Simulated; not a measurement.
Species: the rutherfordium ion Rf3+. Configuration: [Rn] 5f14 7s1. All-electron calculation, scalar-relativistic Kohn-Sham, PBEsol, spin-unpolarised, spherical densities, finite nucleus; Fermi nuclear charge, rms radius 5.95 fm (estimated from 0.836 A^(1/3) + 0.57 fm). Program: a radial shooting solver on a logarithmic mesh with Libxc functionals.

Normalised radial functions P(r) = r R(r), r in bohr:

r               5s       5p       7s
0.000567    0.1697   0.0040   0.0307
0.0006653   0.1863   0.0051   0.0337
0.0007808   0.2039   0.0065   0.0369
0.000909    0.2214   0.0083   0.0400
0.001067    0.2406   0.0106   0.0435
0.001252    0.2602   0.0136   0.0470
0.001469    0.2800   0.0174   0.0506
0.001724    0.2993   0.0222   0.0541
0.002023    0.3175   0.0283   0.0574
0.002374    0.3337   0.0360   0.0603
0.002786    0.3467   0.0458   0.0627
0.003243    0.3548   0.0574   0.0641
0.003806    0.3572   0.0726   0.0645
0.004466    0.3514   0.0914   0.0635
0.005241    0.3352   0.1144   0.0605
0.006151    0.3061   0.1424   0.0553
0.007218    0.2618   0.1758   0.0472
0.00847     0.2005   0.2148   0.0361
0.00994     0.1211   0.2593   0.0217
0.01157     0.0292   0.3058   0.0051
0.01358    -0.0821   0.3571  -0.0150
0.01594    -0.2026   0.4071  -0.0368
0.0187     -0.3226   0.4503  -0.0585
0.02195    -0.4275   0.4787  -0.0774
0.02575    -0.4990   0.4821  -0.0902
0.03022    -0.5162   0.4490  -0.0930
0.03547    -0.4599   0.3685  -0.0825
0.04129    -0.3272   0.2418  -0.0582
0.04845    -0.1071   0.0567  -0.0180
0.05686     0.1705  -0.1668   0.0324
0.06672     0.4532  -0.3962   0.0833
0.0783      0.6651  -0.5813   0.1205
0.09189     0.7232  -0.6613   0.1289
0.1078      0.5669  -0.5825   0.0976
0.1265      0.1946  -0.3235   0.0273
0.1473     -0.2834   0.0575  -0.0602
0.1729     -0.7598   0.5023  -0.1429
0.2029     -1.0133   0.8421  -0.1781
0.2381     -0.8928   0.9241  -0.1385
0.2794     -0.3798   0.6646  -0.0268
0.3278      0.3791   0.1029   0.1170
0.3847      1.1237  -0.5965   0.2268
0.4515      1.6000  -1.2059   0.2407
0.5256      1.6872  -1.5283   0.1431
0.6168      1.4388  -1.5318  -0.0456
0.7238      1.0111  -1.2620  -0.2459
0.8494      0.5898  -0.8728  -0.3708
0.9968      0.2847  -0.5096  -0.3623
1.17        0.1125  -0.2502  -0.2125
1.373       0.0357  -0.1021   0.0391
1.611       0.0089  -0.0340   0.3233
1.875       0.0018  -0.0097   0.5553
2.201       0.0003  -0.0020   0.7035
2.583       0.0000  -0.0003   0.7280
3.031       0.0000  0.0000   0.6401
3.557       0.0000  0.0000   0.4816
4.174       0.0000  0.0000   0.3086
4.898       0.0000  0.0000   0.1660
5.748       0.0000  0.0000   0.0730
6.691       0.0000  0.0000   0.0270
7.852       0.0000  0.0000   0.0074
9.215       0.0000  0.0000   0.0015
10.81       0.0000  0.0000   0.0002

5s: eigenvalue -552.16 eV, 4 radial nodes at r = 0.0121, 0.0517, 0.135, 0.304 bohr, <r> = 0.525 bohr, 90 % of the charge inside 0.739 bohr. 5p: eigenvalue -364.88 eV, 3 radial nodes at r = 0.0506, 0.144, 0.336 bohr, <r> = 0.600 bohr, 90 % of the charge inside 0.851 bohr. 7s: eigenvalue -27.962 eV, 6 radial nodes at r = 0.0121, 0.0514, 0.133, 0.288, 0.596, 1.34 bohr, <r> = 2.69 bohr, 90 % of the charge inside 3.81 bohr.

The run behind this took 0.19 s of wall time on one thread (processor not recorded).
